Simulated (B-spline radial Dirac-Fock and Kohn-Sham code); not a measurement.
## Radiative decay of the K hole in Cf⁴⁺

System: the Cf⁴⁺ ion in the configuration [Rn] 5f8, inside a Watson sphere of charge -4 and radius 2.7 Å (a model of the Madelung potential; inside it an electron's potential energy is raised by 21.3 eV).

The run's input, task.json:

```json
{"items": [{
  "Z": 98,
  "q": 4,
  "cfg": [[1, 0, 2], [2, 0, 2], [2, 1, 6], [3, 0, 2], [3, 1, 6], [3, 2, 10], [4, 0, 2], [4, 1, 6], [4, 2, 10], [4, 3, 14], [5, 0, 2], [5, 1, 6], [5, 2, 10], [5, 3, 8], [6, 0, 2], [6, 1, 6]],
  "A": 251,
  "rrms": 5.8435,
  "watson": [-4, 2.7],
  "do": ["binding", "quiet", "decay"],
  "holes": ["K", "L1", "L2", "L3", "M1", "M2", "M3", "M4", "M5", "N1", "N2", "N3", "N4", "N5", "N6", "N7"]
}]}
```

Command: `python xray_run.py task.json out`

Model: independent-particle rates on relativistic LDA orbitals of the hole state (multipoles up to L = 3, Coulomb Auger matrix elements, transition energies from Dirac-Fock). Program: a radial finite-basis atomic code.

```
line  multipole  energy (eV)  width (meV)  share (%)
K-L1         M1     108915.0          218      0.186
K-L2         E1     109826.9        35400       30.3
K-L3         E1     115028.9        54900       47.0
K-M1         M1     128165.5         70.4     0.0602
K-M2         E1     128579.6         6320       5.41
K-M3         E1     129807.8        12700       10.8
K-M4         E2     130448.0          257      0.220
K-M5         E2     130684.7          282      0.241
K-N1         M1     133113.1         21.1     0.0180
K-N2         E1     133304.1         1610       1.38
K-N3         E1     133637.3         3380       2.89
K-N4         E2     133938.2         79.2     0.0678
K-N5         E2     133998.0         87.5     0.0748
K-O2         E1     134592.5          414      0.354
K-O3         E1     134676.0          868      0.743
K-O4         E2     134795.2         18.2     0.0156
K-O5         E2     134807.8         19.9     0.0170
K-P2         E1     134907.4         79.2     0.0677
K-P3         E1     134923.0          157      0.134
```

The listed lines hold 100.0 % of the radiative rate. The radiative width is 117 eV in the length form and 120 eV in the velocity form; the two differ because the transition energies are not eigenvalue differences of the potential that gave the orbitals. Kα2/Kα1 is 0.644 and Kβ/Kα is 0.291.

Values without a named source are computed, but for edge energies of neutral atoms, which are taken from tables.
